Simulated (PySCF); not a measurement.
Geometry:
```csv
atom,x (Å),y (Å),z (Å)
W1,-0.003,-0.006,-0.276
C2,0.044,0.617,1.970
C3,-0.042,-0.632,1.970
H4,0.113,1.594,2.429
H5,-0.107,-1.612,2.423
C6,-0.015,-0.001,-2.303
O7,-0.024,0.001,-3.451
C8,2.063,-0.137,-0.236
O9,3.204,-0.206,-0.227
C10,-2.069,0.128,-0.224
O11,-3.210,0.201,-0.215
C12,0.134,2.055,-0.409
O13,0.206,3.192,-0.496
C14,-0.131,-2.067,-0.413
O15,-0.196,-3.204,-0.498
```

Geometry: PBE0-D3(BJ)/def2-SVP; GIAO absolute shieldings from PySCF 2.14.0 with density-fitted response routines, gas phase, scalar relativity only through the core potential, averaged over equivalent atoms.

At KT2/pcSseg-1 (def2-TZVP on W) (254 basis functions, 3.5 min wall time on 1 thread of an AMD EPYC, shared host):
| atoms | σ (ppm) |
| --- | --- |
| C6 | -18.3 |
| C8/C10/C12/C14 | -11.3 |
| C2/C3 | 102.0 |
| H4/H5 | 24.96 |
| O7 | -90.5 |
| O9/O11/O13/O15 | -67.8 |

Estimate the result of repeating the calculation with PBE0/pcSseg-1 (def2-TZVP on W).

## Answers


| atoms | σ at PBE0/pcSseg-1 (def2-TZVP on W) | change |
| --- | --- | --- |
| C6 | -39.7 | -21.4 |
| C8/C10/C12/C14 | -32.7 | -21.4 |
| C2/C3 | 96.8 | -5.2 |
| H4/H5 | 25.00 | +0.04 |
| O7 | -112.6 | -22.1 |
| O9/O11/O13/O15 | -85.8 | -18.0 |

The largest change is at O7 (oxygen bonded to C). Cost: 254 basis functions, 3.3 min wall time on 1 thread of an AMD EPYC, shared host. The order of the carbon signals is the same at both levels.

W is described by an effective core potential, so it has no shielding of its own here; spin–orbit effects on the atoms bonded to it, which can be large, are absent, and the values of these neighbours are rough. The averaged O atoms aren't alike in the static structure (σ from -82 to -54 ppm); the average presumes fast exchange among these sites.
